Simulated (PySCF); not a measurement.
C₄H₅, charge -1, singlet, at a GFN2-xTB geometry (in this run its highest filled SCF level lies above zero, so its values depend strongly on the basis, on diffuse functions most of all); PySCF with CAMB3LYP/STO-3G.

This input is right and runs as meant.

Here is a job for PySCF.
```python
from pyscf import gto, scf, dft

mol = gto.M(
    atom='''
C     0.681378    1.872858    0.016450
C     0.625982    0.509039    0.003613
C    -0.527155   -0.342904   -0.002228
C    -0.546740   -1.686648   -0.014945
H    -0.390157    2.282348    0.022423
H     1.581379   -0.039362   -0.003452
H    -1.491252    0.172628    0.004542
H     0.366432   -2.267594   -0.022237
H    -1.467193   -2.262090   -0.018615
''',
    basis='sto-3g',
    charge=-1,
    spin=0,
    verbose=4,
)

mf = dft.RKS(mol)
mf.xc = 'camb3lyp'
mf.kernel()
mf.analyze()
```

It converges to -153.15504 Eh.

Edit:
```diff
 mf.xc = 'camb3lyp'
+mf.grids.level = 0
 mf.kernel()
```

### Question
What does the program do after this edit?

### Answer
grids.level = 0 is too coarse. The run ends without an error, but with the wrong result: -153.16340 Eh against -153.15504 Eh for the correct input (-5.25 kcal/mol). Signs: electrons on the grid 30.001 in place of 30.000.

Edit:
```diff
     atom='''
-C     0.681378    1.872858    0.016450
-C     0.625982    0.509039    0.003613
-C    -0.527155   -0.342904   -0.002228
-C    -0.546740   -1.686648   -0.014945
-H    -0.390157    2.282348    0.022423
-H     1.581379   -0.039362   -0.003452
-H    -1.491252    0.172628    0.004542
-H     0.366432   -2.267594   -0.022237
-H    -1.467193   -2.262090   -0.018615
+C     0.68137789    1.87285781    0.01645036
+C     0.62598176    0.50903898    0.00361301
+C    -0.52715454   -0.34290368   -0.00222848
+C    -0.54674012   -1.68664814   -0.01494501
+H    -0.39015689    2.28234825    0.02242338
+H     1.58137865   -0.03936154   -0.00345242
+H    -1.49125159    0.17262809    0.00454190
+H    -1.49125159    0.17262809    0.00454190
+H     0.36643243   -2.26759445   -0.02223715
+H    -1.46719257   -2.26209020   -0.01861500
 ''',
```

### Question
What happens when this is run?

### Answer
The line of atom 7 was pasted twice. The program stops before any SCF cycle: `RuntimeError: Electron number 31 and spin 0 are not consistent`.

Edit:
```diff
     atom='''
-C     0.681378    1.872858    0.016450
-C     0.625982    0.509039    0.003613
-C    -0.527155   -0.342904   -0.002228
-C    -0.546740   -1.686648   -0.014945
-H    -0.390157    2.282348    0.022423
-H     1.581379   -0.039362   -0.003452
-H    -1.491252    0.172628    0.004542
-H     0.366432   -2.267594   -0.022237
-H    -1.467193   -2.262090   -0.018615
+C     0.68137789    1.87285781    0.01645036
+C     0.62598176    0.50903898    0.00361301
+C    -0.52715454   -0.34290368   -0.00222848
+C    -0.54674012   -1.68664814   -0.01494501
+H    -0.39015689    2.28234825    0.02242338
+H     1.58137865   -0.03936154   -0.00345242
+H    -1.49125159    0.17262809
+H     0.36643243   -2.26759445   -0.02223715
+H    -1.46719257   -2.26209020   -0.01861500
 ''',
```

### Question
What happens when this is run?

### Answer
The z coordinate of atom 7 was lost. The program stops before any SCF cycle: `ValueError: Coordinates error in H    -1.49125159    0.17262809`.

Edit:
```diff
     basis='sto-3g',
-    charge=-1,
+    charge=0,
     spin=0,
```

### Question
Predict the outcome of the edited job.

### Answer
The charge was typed as 0. The program stops before any SCF cycle: `RuntimeError: Electron number 29 and spin 0 are not consistent`.
